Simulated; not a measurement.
Program: an electronic-structure code.

Input file:

```yaml
crystal:
  lattice:
    - [8.46, 0.0, 0.0]
    - [0.0, 8.46, 0.0]
    - [0.0, 0.0, 8.46]
  atoms:
    - { symbol: Na, position: [-0.00592055, 0.0118557, 4.131e-05] }
    - { symbol: Na, position: [0.51146958, -0.01143319, 3.829e-05] }
    - { symbol: Na, position: [-0.00585989, 0.4890985, 4.036e-05] }
    - { symbol: Na, position: [0.00496932, 0.01793189, 0.50008067] }
    - { symbol: Na, position: [0.26909043, 0.2504892, 0.23911044] }
    - { symbol: Na, position: [0.51148251, 0.51227703, 3.631e-05] }
    - { symbol: Na, position: [0.48103032, -0.01050451, 0.50006247] }
    - { symbol: Na, position: [0.74443696, 0.25058623, 0.2669979] }
    - { symbol: Na, position: [0.00483739, 0.4826581, 0.50007992] }
    - { symbol: Na, position: [0.23782295, 0.75032405, 0.238867] }
    - { symbol: Na, position: [0.26909749, 0.25048752, 0.76100689] }
    - { symbol: Na, position: [0.48095935, 0.5114765, 0.50006125] }
    - { symbol: Na, position: [0.75590725, 0.75031007, 0.26149054] }
    - { symbol: Na, position: [0.74446394, 0.25058533, 0.73306221] }
    - { symbol: Na, position: [0.23782284, 0.7503224, 0.76123781] }
    - { symbol: Na, position: [0.75590416, 0.75030983, 0.73862564] }
    - { symbol: H, position: [0.87434945, 0.24964415, 0.49994738] }
basis:
  ecutwfc: 420.0
kpoints:
  mp_grid: { grid: [2, 2, 2] }
hamiltonian:
  xc: pbe
scf:
  occupations: { method: gaussian, width: 0.15 }
  lower_state_search: "off"
  max_iter: 83
neb:
  images: 7
  f_tol: 0.03
  initial_path: linear
  max_iterations: 8
  optimiser: lbfgs
  final_atoms:
    - { symbol: Na, position: [-0.01240589, 0.00766401, -0.00040077] }
    - { symbol: Na, position: [0.51227176, 0.00765733, -0.00039854] }
    - { symbol: Na, position: [0.01232515, 0.48771065, -0.00040648] }
    - { symbol: Na, position: [-0.01764792, -0.00638494, 0.49939995] }
    - { symbol: Na, position: [0.24996062, 0.24243454, 0.26179491] }
    - { symbol: Na, position: [0.48755656, 0.48770737, -0.00040623] }
    - { symbol: Na, position: [0.51751451, -0.00636517, 0.49939474] }
    - { symbol: Na, position: [0.74993323, 0.25665646, 0.26689242] }
    - { symbol: Na, position: [0.01180734, 0.51910145, 0.4991637] }
    - { symbol: Na, position: [0.24995656, 0.76281017, 0.23753984] }
    - { symbol: Na, position: [0.2499586, 0.24239189, 0.73698653] }
    - { symbol: Na, position: [0.4880262, 0.51912332, 0.49916359] }
    - { symbol: Na, position: [0.74990654, 0.7309418, 0.23751566] }
    - { symbol: Na, position: [0.74993866, 0.25684994, 0.73191422] }
    - { symbol: Na, position: [0.24995642, 0.76276915, 0.76137242] }
    - { symbol: Na, position: [0.74990661, 0.73109835, 0.76101256] }
    - { symbol: H, position: [0.74993425, 0.12540204, 0.49931698] }
  order_check: true
  n_images: 5
```

Launched with:

```bash
$ dft run input.yaml --threads 2 --pin off --max-ram 5120MiB --backend cpu --events-out ev --progress --plain --runs-dir out
```

Question: What happens when this is run?

Answer: The program refused the input.

```
Error: YAML parse error: error: line 59 column 3: unknown field `n_images`, expected one of images, spring, climbing, order_check, relax_end_points, f_tol, exx_force_gate, max_iterations, max_displacement, density_extrapolation, optimiser, initial_path, freeze_fraction, magnetization_jump, magnetization_bend, levels_near_fermi, parallel_images, constraints, final_atoms
  --> <input>:59:3
   |
57 |     - { symbol: H, position: [0.74993425, 0.12540204, 0.49931698] }
58 |   order_check: true
59 |   n_images: 5
   |   ^ unknown field `n_images`, expected one of images, spring, climbing, order_check, relax_end_points, f_tol, exx_force_gate, max_iterations, max_displacement, density_extrapolation, optimiser, initial_path, freeze_fraction, magnetization_jump, magnetization_bend, levels_near_fermi, parallel_images, constraints, final_atoms
60 | checkpoint: { write: ck, compress: false, write_wavefunctions: fals…
```

Timing: the PBE path search behind this (17 atoms in its input) lasted 0.02 s of wall time on 2 threads of Arm Neoverse V2. The host was shared, so the time is rough. The program was a development build.
